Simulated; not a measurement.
Values are calculated unless marked as measured or tabulated.
Problem. U11+, 81 electrons, occupied as [Hg] 6p1. Level of theory: Dirac Kohn-Sham, PBE, spin-unpolarised, spherical densities, finite nucleus; open shells are shared between the two j in proportion to 2j + 1; Fermi nuclear charge, rms radius 5.8571 fm (a radial shooting solver on a logarithmic mesh with Libxc functionals).

Spin-orbit splittings of the eigenvalues, e(l+1/2) - e(l-1/2), with zeta = 2 splitting/(2l+1) and mean radii in bohr:

| shell | occ. | splitting (eV) | zeta (eV) | <r> j=l-1/2 | <r> j=l+1/2 |
|---|---|---|---|---|---|
| 2p | 6 | 3827 | 2551 | 0.04577 | 0.05599 |
| 3p | 6 | 881.7 | 587.8 | 0.1382 | 0.1566 |
| 3d | 10 | 179.0 | 71.58 | 0.1351 | 0.1405 |
| 4p | 6 | 230.1 | 153.4 | 0.3182 | 0.3546 |
| 4d | 10 | 42.38 | 16.95 | 0.3513 | 0.3622 |
| 4f | 14 | ? | ? | 0.3513 | 0.3566 |
| 5p | 6 | 55.56 | 37.04 | 0.6895 | 0.7640 |
| 5d | 10 | 8.629 | 3.452 | 0.8422 | 0.8659 |
| 6p | 1 | 14.64 | 9.760 | 1.405 | 1.529 |

Estimate the 4f splitting.

Solution. 11.06 eV (zeta = 3.161 eV).

Timing: the run behind this took 0.16 s on one thread (processor not recorded).
